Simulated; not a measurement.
Computed with an electronic-structure code on PBE0-D4/def2-TZVP structures; ΔE is electronic, products minus reactants. CCSD(T)/CBS is the MP2 limit (def2-TZVPP, def2-QZVPP) plus CCSD(T) − MP2 in def2-TZVPP, frozen cores. DFT in def2-TZVPP. B3LYP here is the variant with VWN-RPA as its local correlation; programs differ in this. HSE06 is defined as in plane-wave codes. For Ge outer-core shells are correlated without core-valence functions, which leaves a few kJ/mol of doubt a bond. Scalar relativity is left out up to krypton. Each species was taken in one conformer, which may not be the lowest.

`[SiH3][SiH2][SiH2][GeH3]` + `C1=CN1` → `[GeH3][N]1C=C1` + `[SiH3][SiH2][SiH3]`  (cleavage of the Ge–Si bond)

**Question.** Is it downhill or uphill in electronic energy at CCSD(T)/CBS, and by how much? (Estimate.)

**Answer.** The program gave: Uphill: ΔE = +39.9 kJ/mol.

**Question.** What do these levels give: LDA (SPW92), PBE-D4, B3LYP-D4, B2PLYP, PBE, BLYP, r2SCAN0, HSE06, RPA@PBE/def2-TZVPP, HF/def2-TZVPP, MP2/def2-TZVPP, CCSD/CBS(def2)? (Estimate.)

**Answer.** Computed: LDA (SPW92) 46.6, PBE-D4 47.6, B3LYP-D4 38.4, B2PLYP 33.3, PBE 45.5, BLYP 31.8, r2SCAN0 44.5, HSE06 47.6, RPA@PBE/def2-TZVPP 34.5, HF/def2-TZVPP 28.7, MP2/def2-TZVPP 32.7, CCSD/CBS(def2) 40.4 kJ/mol.

Largest T1 diagnostic among the species: 0.013.

Leaving LDA and LC-ωPBE aside and taking each functional with its dispersion term where it has one, the values spread over 16.7 kJ/mol, from B2PLYP to PBE0-D4. From BLYP to BHLYP (50 % exact exchange), in def2-TZVPP and without D4, ΔE moves by +3.2 kJ/mol.

Wall times of runs on species here (6 to 14 atoms): PBE-D4/def2-TZVPP single point (4 runs), 0.9 to 2.8 s each; PBE0-D4/def2-TZVPP single point (4 runs), 0.85 to 3.5 s each; MP2/def2-QZVPP single point (4 runs), 4.4 to 26 s each; PBE0-D4/def2-TZVP vibrational analysis (4 runs), 23 s to 2.9 min each. They ran on 2 to 8 threads of various Arm Neoverse and Intel Xeon processors. The hosts were shared, so the times are rough. The program was a development build.
